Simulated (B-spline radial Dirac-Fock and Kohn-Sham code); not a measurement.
**X-ray scattering factor of Er²⁺**

System: the Er²⁺ ion, configuration [Xe] 4f12, inside a Watson sphere of charge -2 and radius 2.7 Å (a model of the Madelung potential; inside it an electron's potential energy is raised by 10.7 eV).

Level of theory: configuration-average Dirac-Fock orbitals; a radial finite-basis atomic code. f₀ is the Fourier transform of the spherical electron density, S the Waller-Hartree incoherent function, and s = sin θ/λ. The electron scattering factor follows from the Mott-Bethe formula f_e = 0.023934 Å⁻¹·(Z − f₀)/s².

| s (Å⁻¹) | f₀ | S | f_e (Å) |
| --- | --- | --- | --- |
| 0 | 66.000 | 0.000 | – |
| 0.05 | 65.337 | 0.743 | 25.494 |
| 0.06 | 65.052 | 1.054 | 19.603 |
| 0.08 | 64.341 | 1.805 | 13.682 |
| 0.1 | 63.462 | 2.692 | 10.862 |
| 0.12 | 62.435 | 3.672 | 9.250 |
| 0.15 | 60.670 | 5.234 | 7.797 |
| 0.2 | 57.337 | 7.857 | 6.380 |
| 0.25 | 53.807 | 10.338 | 5.435 |
| 0.31 | 49.660 | 13.092 | 4.568 |
| 0.4 | 44.053 | 16.823 | 3.582 |
| 0.51 | 38.340 | 20.732 | 2.729 |
| 0.65 | 32.487 | 24.896 | 2.012 |
| 0.82 | 26.921 | 29.239 | 1.462 |
| 1.04 | 21.772 | 34.079 | 1.023 |
| 1.32 | 17.777 | 39.310 | 0.690 |
| 1.68 | 14.752 | 44.526 | 0.452 |
| 2.13 | 11.795 | 48.929 | 0.297 |
| 2.71 | 8.568 | 52.677 | 0.194 |
| 3.44 | 6.111 | 55.922 | 0.125 |
| 4.37 | 4.767 | 58.738 | 0.079 |
| 5.55 | 3.765 | 61.062 | 0.050 |
| 7.05 | 2.666 | 62.813 | 0.031 |

f₀ starts at the number of electrons, 66, and has fallen to half at s ≈ 0.64 Å⁻¹. The sum of ⟨r²⟩ over the electrons is 36.53 bohr². For an ion f_e diverges as s goes to zero, because of the net charge.

Values without a named source are computed, but for edge energies of neutral atoms, which are taken from tables.
